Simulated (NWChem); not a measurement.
|  | SMILES | formula | geometry optimised at |
|---|---|---|---|
| A | C#C[SiH3] | C2H4Si | PBE0/def2-SVP |
| B | FB(F)B(F)F | B2F4 | PBE0/def2-SVP |
| C | c1cocn1 | C3H3NO | PBE0/def2-SVP |
| D | ClC(Br)Br | CHBr2Cl | PBE0/def2-SVP |

Problem. Rank by dipole moment, lowest first, as NWChem gives it at B3LYP/3-21G. Flexible species stand in one conformer each, which need not be the lowest.

Solution. B (0.00 D), A (0.33 D), D (1.30 D), C (1.58 D)
